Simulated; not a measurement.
A set of 12 reactions (ligand exchange), with CCSD(T)/CBS values in kJ/mol:

| reaction | ΔE |
| --- | --- |
| `[CH3][AlH][O][SiH3]` + `C[SiH2]O` → `[CH3][AlH][O][SiH2]C` + `O[SiH3]` | -0.1 |
| `C[SiH2]OCO` + `C=CS` → `C=CS[SiH2]C` + `OCO` | 29.5 |
| `FB[SiH2][SiH3]` + `[NH2][AlH][OH]` → `[NH2][AlH][O][SiH2][SiH3]` + `BF` | -124.8 |
| `[OH][Al]([F])[O][SiH3]` + `[OH][AlH][CH2]F` → `F[CH2][AlH][O][SiH3]` + `[OH][Al]([OH])[F]` | 0.8 |
| `[SiH3][GeH2][SiH3]` + `[OH][In]([F])[SH]` → `[F][In]([SH])[O][SiH3]` + `[SiH3][GeH3]` | -76.6 |
| `B[O][GeH3]` + `OC(O)=S` → `OC(=S)[O][GeH3]` + `BO` | -11.4 |
| `F[Si](F)(F)[AlH2]` + `C/C=C/N` → `C/C=C\[NH][AlH2]` + `F[SiH](F)F` | -118.2 |
| `CN([SiH2]F)[SiH2]Cl` + `BN[SiH2][SiH3]` → `BN([SiH2][SiH3])[SiH2]Cl` + `CN[SiH2]F` | 9.5 |
| `C=[CH][GaH][GeH3]` + `CO[SiH2]N` → `CO[SiH2][NH][GeH3]` + `C=[CH][GaH2]` | 36.6 |
| `[OH][GeH]([SiH3])[SH]` + `CB(O)F` → `CB(F)O[SiH3]` + `[OH][GeH2][SH]` | -65.6 |
| `S[SiH2][GeH3]` + `[OH][AlH2]` → `[AlH2][O][SiH2]S` + GeH₄ | -105.3 |
| `O=[CH][GeH3]` + NH₃ → `[NH2][GeH3]` + `C=O` | -19.8 |

Program: an electronic-structure code. Geometries: PBE0-D4/def2-TZVP. ΔE: electronic, gas phase. CCSD(T)/CBS adds triple-zeta CCSD(T) − MP2 to the extrapolated MP2 energy (def2 sets, frozen cores). This one scheme is used for every species. Double bonds are as drawn, so ΔE can hold a change between cis and trans. DFT in def2-TZVPP. B3LYP here is the variant with VWN-RPA as its local correlation; programs differ in this. def2 core potentials past Kr. For Ga, Ge, In outer-core shells are correlated without core-valence functions, which leaves a few kJ/mol of doubt a bond. Scalar relativity is left out up to krypton. Each species was taken in one conformer, which may not be the lowest.

Q: Give the mean, mean absolute and largest difference (level minus CCSD(T)/CBS, kJ/mol) for: PBE-D4, PBE0-D4, PBE, PBE0, B3LYP, HF/def2-TZVPP, SCS-MP2/def2-TZVPP, CCSD/def2-TZVPP, HF/def2-QZVPP, MP2/def2-QZVPP, SCS-MP2/def2-QZVPP, HF/CBS(def2), MP2/CBS(def2), CCSD/CBS(def2). (Best estimate.)

A: The calculation gave: 
```json
{"level": "PBE-D4", "mean": "10.5", "mean absolute": "12.6", "largest": "25.5"}
{"level": "PBE0-D4", "mean": "6.5", "mean absolute": "8.1", "largest": "16.3"}
{"level": "PBE", "mean": "11.7", "mean absolute": "13.2", "largest": "28.4"}
{"level": "PBE0", "mean": "7.6", "mean absolute": "8.7", "largest": "18.4"}
{"level": "B3LYP", "mean": "2.8", "mean absolute": "3.3", "largest": "8.1"}
{"level": "HF/def2-TZVPP", "mean": "-9.8", "mean absolute": "14.1", "largest": "-31.2"}
{"level": "SCS-MP2/def2-TZVPP", "mean": "-5.5", "mean absolute": "6.6", "largest": "-11.1"}
{"level": "CCSD/def2-TZVPP", "mean": "-1.7", "mean absolute": "3.2", "largest": "5.9"}
{"level": "HF/def2-QZVPP", "mean": "-10.8", "mean absolute": "15.4", "largest": "-34.3"}
{"level": "MP2/def2-QZVPP", "mean": "-3.9", "mean absolute": "3.9", "largest": "-13.2"}
{"level": "SCS-MP2/def2-QZVPP", "mean": "-5.4", "mean absolute": "6.2", "largest": "-11.5"}
{"level": "HF/CBS(def2)", "mean": "-10.9", "mean absolute": "15.6", "largest": "-34.7"}
{"level": "MP2/CBS(def2)", "mean": "-3.2", "mean absolute": "3.2", "largest": "-11.6"}
{"level": "CCSD/CBS(def2)", "mean": "-0.8", "mean absolute": "1.8", "largest": "-3.7"}
```

The largest T1 diagnostic in the set is 0.016, for `[OH][In]([F])[SH]` (customary mark 0.02).

CCSD(T)/CBS is a level of theory with its own doubt, and the functionals carry their triple-zeta basis error, so these figures describe this set and don't rank the functionals.

Wall-clock times of runs on species here (4 to 15 atoms): PBE-D4/def2-TZVPP single point (48 runs), 0.4 to 9 s each on 2 to 4 threads, plus one NVIDIA H100 GPU for 3 of the runs; PBE0-D4/def2-TZVPP single point (48 runs), 0.3 to 15 s each on 2 to 4 threads, plus one NVIDIA H100 GPU for 3 of the runs; CCSD(T)/def2-QZVPP single point (12 runs), 3.1 s to 5.6 min each on 2 to 4 threads, plus one NVIDIA H100 GPU for 5 of the runs; PBE0-D4/def2-TZVP relaxation (48 runs), 1.9 s to 2.9 min each on 2 to 4 threads, plus one NVIDIA H100 GPU for 4 of the runs; CCSD(T)/def2-TZVPP single point (48 runs), 0.8 s to 7.3 min each on 2 to 4 threads, plus one NVIDIA H100 GPU for 6 of the runs; PBE0-D4/def2-TZVP vibrational analysis (35 runs), 2.1 s to 4.4 min each on 2 to 4 threads. They ran on various AMD EPYC, Arm Neoverse and Intel Xeon processors (where recorded). Some hosts and some GPUs were shared, and the program was a development build.
